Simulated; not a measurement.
**Molecular dynamics of CH5FGe**

The input (input.yaml):

```yaml
crystal:
  periodic: [false, false, false]
  atoms:
    - { symbol: Ge, position_ang: [-0.830862, 0.086114, 0.363489] }
    - { symbol: F, position_ang: [0.869009, -1.054251, 1.17054] }
    - { symbol: C, position_ang: [0.448419, 0.391487, -0.895316] }
    - { symbol: H, position_ang: [1.12019, -0.590088, 0.278683] }
    - { symbol: H, position_ang: [-1.038677, 0.974642, 1.582041] }
    - { symbol: H, position_ang: [-1.79572, -1.090113, 0.305684] }
    - { symbol: H, position_ang: [0.331865, -0.099184, -1.859328] }
    - { symbol: H, position_ang: [0.895777, 1.381493, -0.945692] }
basis:
  gaussian: { orbitals: def2-SVP }
hamiltonian:
  xc: { name: BHLYP }
  dispersion: d4
md:
  timestep: 0.5
  n_steps: 200
  ensemble: nve
  temperature: 100.0
  initial_velocities: maxwell_boltzmann
  seed: 3319
```

Run as:

```bash
$ dft run input.yaml --threads 2 --pin off --max-ram 3072MiB --backend cpu --events-out ev --progress --plain --runs-dir out
```

It starts at the highest image of a converged band. Of that band: Neighbouring images differ by up to 1.8 eV, so the band resolves the path poorly. A vibrational analysis at the climbing image gives one clearly imaginary mode, 561i cm⁻¹: a first-order saddle point.

Output, in part (step lines, the closing report, with atoms numbered from 0):

```
md step     0: t =     0.00 fs  T =   100.0 K  F+E_penalty+E_count = -60339.20057445 eV  E_kin = 0.077556 eV  conserved = -60339.12301845 eV  (27 SCF iters)
md step     1: t =     0.50 fs  T =    97.6 K  F+E_penalty+E_count = -60339.19868325 eV  E_kin = 0.075686 eV  conserved = -60339.12299712 eV  (25 SCF iters)
md step     2: t =     1.00 fs  T =    90.6 K  F+E_penalty+E_count = -60339.19315821 eV  E_kin = 0.070233 eV  conserved = -60339.12292480 eV  (25 SCF iters)
md step     3: t =     1.50 fs  T =    80.4 K  F+E_penalty+E_count = -60339.18515727 eV  E_kin = 0.062339 eV  conserved = -60339.12281862 eV  (25 SCF iters)
md step     4: t =     2.00 fs  T =    69.2 K  F+E_penalty+E_count = -60339.17636175 eV  E_kin = 0.053656 eV  conserved = -60339.12270588 eV  (25 SCF iters)
md step     5: t =     2.50 fs  T =    59.2 K  F+E_penalty+E_count = -60339.16854513 eV  E_kin = 0.045928 eV  conserved = -60339.12261683 eV  (25 SCF iters)
md step     6: t =     3.00 fs  T =    52.3 K  F+E_penalty+E_count = -60339.16311130 eV  E_kin = 0.040538 eV  conserved = -60339.12257289 eV  (25 SCF iters)
md step     7: t =     3.50 fs  T =    49.2 K  F+E_penalty+E_count = -60339.16075889 eV  E_kin = 0.038178 eV  conserved = -60339.12258116 eV  (25 SCF iters)
[... lines left out ...]
Total energy: -60339.32696176 eV, -2217.4293663799 hartree
Atom 0 at    -0.929673     0.180306     0.266287 Å, force    -0.526824    -0.399762     0.901540 eV/Å
Atom 1 at     1.410821    -1.530904     1.615324 Å, force    -0.055267     0.070201    -0.043586 eV/Å
Atom 2 at     0.163726     0.590231    -1.045527 Å, force     0.801891     0.137456    -0.650593 eV/Å
Atom 3 at     1.510281    -1.006571     0.868161 Å, force    -0.007298     0.008410    -0.091457 eV/Å
Atom 4 at    -0.891509     0.982417     1.593543 Å, force    -0.102764    -0.271173    -0.500189 eV/Å
Atom 5 at    -1.872424    -1.064615     0.285260 Å, force     0.447197     0.633318    -0.085246 eV/Å
Atom 6 at     0.230239     0.037321    -1.990310 Å, force    -0.176385     0.132302     0.393771 eV/Å
Atom 7 at     0.836946     1.456977    -0.984791 Å, force    -0.380549    -0.310754     0.075759 eV/Å
Dipole moment:    -0.148635     0.193310    -0.187220 e Å
```

The steps, from the saved trajectory:

```json
{"time (fs)": "0.0", "T (K)": "100", "potential energy less start (eV)": "0.000", "conserved less start (meV/atom)": "0.00"}
{"time (fs)": "3.0", "T (K)": "52", "potential energy less start (eV)": "0.037", "conserved less start (meV/atom)": "0.06"}
{"time (fs)": "6.0", "T (K)": "66", "potential energy less start (eV)": "0.027", "conserved less start (meV/atom)": "0.02"}
{"time (fs)": "9.0", "T (K)": "44", "potential energy less start (eV)": "0.043", "conserved less start (meV/atom)": "0.03"}
{"time (fs)": "12.0", "T (K)": "27", "potential energy less start (eV)": "0.057", "conserved less start (meV/atom)": "0.05"}
{"time (fs)": "15.0", "T (K)": "67", "potential energy less start (eV)": "0.026", "conserved less start (meV/atom)": "0.00"}
{"time (fs)": "18.0", "T (K)": "34", "potential energy less start (eV)": "0.052", "conserved less start (meV/atom)": "0.06"}
{"time (fs)": "21.0", "T (K)": "82", "potential energy less start (eV)": "0.014", "conserved less start (meV/atom)": "0.01"}
{"time (fs)": "24.0", "T (K)": "73", "potential energy less start (eV)": "0.021", "conserved less start (meV/atom)": "0.04"}
{"time (fs)": "27.0", "T (K)": "73", "potential energy less start (eV)": "0.021", "conserved less start (meV/atom)": "0.04"}
{"time (fs)": "30.0", "T (K)": "116", "potential energy less start (eV)": "-0.012", "conserved less start (meV/atom)": "0.01"}
{"time (fs)": "33.0", "T (K)": "96", "potential energy less start (eV)": "0.003", "conserved less start (meV/atom)": "0.06"}
{"time (fs)": "36.0", "T (K)": "157", "potential energy less start (eV)": "-0.044", "conserved less start (meV/atom)": "0.01"}
{"time (fs)": "39.0", "T (K)": "150", "potential energy less start (eV)": "-0.038", "conserved less start (meV/atom)": "0.04"}
{"time (fs)": "42.0", "T (K)": "173", "potential energy less start (eV)": "-0.056", "conserved less start (meV/atom)": "0.04"}
{"time (fs)": "45.0", "T (K)": "220", "potential energy less start (eV)": "-0.093", "conserved less start (meV/atom)": "0.01"}
{"time (fs)": "48.0", "T (K)": "203", "potential energy less start (eV)": "-0.079", "conserved less start (meV/atom)": "0.06"}
{"time (fs)": "51.0", "T (K)": "260", "potential energy less start (eV)": "-0.124", "conserved less start (meV/atom)": "0.01"}
{"time (fs)": "54.0", "T (K)": "249", "potential energy less start (eV)": "-0.115", "conserved less start (meV/atom)": "0.05"}
{"time (fs)": "57.0", "T (K)": "277", "potential energy less start (eV)": "-0.137", "conserved less start (meV/atom)": "0.03"}
{"time (fs)": "60.0", "T (K)": "304", "potential energy less start (eV)": "-0.158", "conserved less start (meV/atom)": "0.02"}
{"time (fs)": "63.0", "T (K)": "281", "potential energy less start (eV)": "-0.140", "conserved less start (meV/atom)": "0.05"}
{"time (fs)": "66.0", "T (K)": "326", "potential energy less start (eV)": "-0.175", "conserved less start (meV/atom)": "0.01"}
{"time (fs)": "69.0", "T (K)": "303", "potential energy less start (eV)": "-0.157", "conserved less start (meV/atom)": "0.05"}
{"time (fs)": "72.0", "T (K)": "332", "potential energy less start (eV)": "-0.180", "conserved less start (meV/atom)": "0.02"}
{"time (fs)": "75.0", "T (K)": "342", "potential energy less start (eV)": "-0.188", "conserved less start (meV/atom)": "0.02"}
{"time (fs)": "78.0", "T (K)": "320", "potential energy less start (eV)": "-0.170", "conserved less start (meV/atom)": "0.05"}
{"time (fs)": "81.0", "T (K)": "350", "potential energy less start (eV)": "-0.194", "conserved less start (meV/atom)": "0.01"}
{"time (fs)": "84.0", "T (K)": "305", "potential energy less start (eV)": "-0.159", "conserved less start (meV/atom)": "0.05"}
{"time (fs)": "87.0", "T (K)": "315", "potential energy less start (eV)": "-0.166", "conserved less start (meV/atom)": "0.02"}
{"time (fs)": "90.0", "T (K)": "306", "potential energy less start (eV)": "-0.159", "conserved less start (meV/atom)": "0.03"}
{"time (fs)": "93.0", "T (K)": "294", "potential energy less start (eV)": "-0.150", "conserved less start (meV/atom)": "0.04"}
{"time (fs)": "96.0", "T (K)": "316", "potential energy less start (eV)": "-0.168", "conserved less start (meV/atom)": "0.01"}
{"time (fs)": "99.0", "T (K)": "270", "potential energy less start (eV)": "-0.132", "conserved less start (meV/atom)": "0.05"}
```

All steps were run. The conserved energy stayed within 0.061 meV per atom of its start (net change 0.057 meV per atom), so the integration is sound. The system heated up, since it started high on the potential surface and ran downhill. A run of 0.1 ps of so small a system gives no equilibrium averages. The orbitals stay closed-shell, which can raise the energy where a bond breaks towards radicals; this wasn't checked here.

The step under study would form F2–H4 and break Ge1–F2, C3–H4. These pairs go: F2–H4 1.04 → 0.92 Å, Ge1–F2 2.20 → 3.20 Å, C3–H4 1.67 → 2.83 Å. In the last frame they stand as after the step (other bonds may differ from the relaxed reactants and products). It ends as CH4Ge + FH. Pairs count as bonded within 1.25 times the sum of covalent radii (0.12 Å more for H–H).

Last frame:

```xyz
8
Properties=species:S:1:pos:R:3
Ge -0.930 0.180 0.266
F 1.411 -1.531 1.615
C 0.164 0.590 -1.046
H 1.510 -1.007 0.868
H -0.891 0.982 1.593
H -1.872 -1.065 0.285
H 0.230 0.037 -1.990
H 0.837 1.457 -0.985
```

Run time: 4.2 min on 2 threads of Intel(R) Xeon(R) Platinum 8488C (Sapphire Rapids), on a shared host, peak memory 0.19 GiB.
